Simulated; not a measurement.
The structure below was handed to an optimiser as a first guess. RuH, multiplicity 4.

```xyz
2

Ru    -0.0374    -0.0050    -0.8950
H      0.0374     0.0050     0.8950
```
Charge 0, spin multiplicity 4.

Problem. Does this structure survive relaxation with PBE/def2-TZVP with def2 ECPs, unrestricted as run, and what comes out?

Solution. After 5 energy evaluations the energy has fallen by 0.227 eV and the intended bonds are there. The end point (C∞v): minimum.

Final geometry:
```xyz
2

Ru    -0.0331    -0.0044    -0.7917
H      0.0331     0.0044     0.7917
```

No other multiplicity that converged ends lower. At the end point <S²> = 3.76. Spin–orbit coupling is left out, which matters for heavy atoms. Bonds are judged by distance (1.2 times the sum of covalent radii, 1.32 for bridging hydrogen, 1.5 where pieces are held stiffly; atoms across a flat four-ring of two O, N, S or halogen bridges, and doubly bridged s-block atoms, are not joined).
